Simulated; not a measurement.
The gradient vanishes at this geometry of H2O2Re (charge +1), reached from a start meant as [ReO2H2]+, here with an H2 unit bound side-on to O2Re.

```xyz
5

Re    -0.3249    -0.3485     0.0000
H      1.4661     0.9873     0.0000
H      0.8972     1.5222     0.0000
O     -1.9856    -0.1637     0.0000
O     -0.0528    -1.9972     0.0000
```
Charge +1, spin multiplicity 1.

Problem. Minimum or saddle, according to PBE/def2-TZVP with def2 ECPs, restricted as run?

Solution. Saddle of order 2, 134i, 112i cm⁻¹. Modes (cm⁻¹): 134i, 112i, 120, 359, 675, 776 (the lowest ones). The lowest imaginary mode moves mainly H3, H2. Stepping along it and relaxing lowers the energy by 0.99 eV: it rearranges (lost H2–H3; formed Re1–H2, Re1–H3), and the centre is four-coordinate with largest angles of 115° and 115°, and the point group is then Cs (minimum). Another start of this set ends 0.81 eV lower than the final point (four-coordinate with largest angles of 124° and 109°; that end against this one: H–Re 1.68 against 1.63/1.68 Å; H–Re–H angles differing by 64°; C2v). Spin–orbit coupling is left out, which matters for heavy atoms. At the first point: The multiplicity was held at 1; other spin states were not compared, and one may lie lower.
